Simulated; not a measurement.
A geometry optimisation was started from the structure below. [GaH3(OH)]−, start shape: square planar, trans H/H, H/O.

```xyz
6

Ga     0.0000     0.4310    -0.1465
H      1.4930     0.4310    -0.1465
H      0.0000     1.9240    -0.1465
H     -1.4930     0.4310    -0.1465
O      0.0000    -1.4035    -0.1465
H      0.0000    -1.8134     0.7326
```
Charge -1, spin multiplicity 1.

Problem. Describe the outcome of relaxing it with PBE/def2-TZVPD, restricted.

Solution. After 14 energy evaluations the energy has fallen by 72.5 kcal/mol and the intended bonds are there, in a shape that is tetrahedral. The end point (Cs): probably a shallow saddle point (48i cm⁻¹; another run reaches a lower structure with the same bonds). The lowest imaginary mode moves mainly H6. The symmetry of the start probably held the run here.
Followed downhill from there, the structure relaxes by a further 0.02 kcal/mol and now the bonds are those of the previous point, in a shape that is tetrahedral (now against before: another conformation, H–Ga–O–H torsions 36/84/156° against 0/120°). The end point (C1): not proven a minimum (small imaginary modes left: 25i cm⁻¹).

Final geometry:
Distances (Å): Ga1–H2 1.623, Ga1–H3 1.638, Ga1–H4 1.635, Ga1–O5 1.927, O5–H6 0.970; angles (°): H2–Ga1–H3 112.6, H2–Ga1–H4 111.6, H2–Ga1–O5 105.7, H3–Ga1–H4 110.3, H3–Ga1–O5 107.2, H4–Ga1–O5 109.1, Ga1–O5–H6 106.4.

Bonds are judged by distance (1.2 times the sum of covalent radii, 1.32 for bridging hydrogen, 1.5 where pieces are held stiffly; atoms across a flat four-ring of two O, N, S or halogen bridges, and doubly bridged s-block atoms, are not joined).
